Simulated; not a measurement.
A geometry optimisation was started from the structure below. WF4(OH), multiplicity 4.

```xyz
7

W     -0.0119    -0.3574    -0.0421
F      1.5498    -1.2270    -0.4117
F     -1.2592     0.2126     1.4002
F     -1.6304     0.1694    -0.9939
F     -0.7460    -2.0546    -0.0965
O      0.8554     1.2004     0.0108
H      1.2422     2.0567     0.1332
```
Charge 0, spin multiplicity 4.

Question: Describe the outcome of relaxing it with PBE0/def2-TZVP with def2 ECPs, unrestricted.

Answer: After 18 energy evaluations the energy has fallen by 105.1 kJ/mol and the intended bonds are there, in a shape that is five-coordinate with largest angles of 171° (trans F/O) and 158° (trans F/F). The end point (C1): minimum.

Final distances W1–F2 1.828 Å, W1–F3 2.014 Å, W1–F4 2.061 Å, W1–F5 1.903 Å, W1–O6 1.898 Å; angles at W1 56, 84, 87, 88, 90, 92, 96, 145, 158, 171°.

The 56° angle is F3–W1–F4: these two fluorines have closed up on each other. W(V) is d¹, so a quartet needs an electron taken from the ligands and is a highly excited state. At this level the state lies 483.9 kJ/mol above the end found at multiplicity 2. At the end point <S²> = 3.76. Spin–orbit coupling is left out, which matters for heavy atoms. Bonds are judged by distance (1.2 times the sum of covalent radii, 1.32 for bridging hydrogen, 1.5 where pieces are held stiffly; atoms across a flat four-ring of two O, N, S or halogen bridges, and doubly bridged s-block atoms, are not joined).
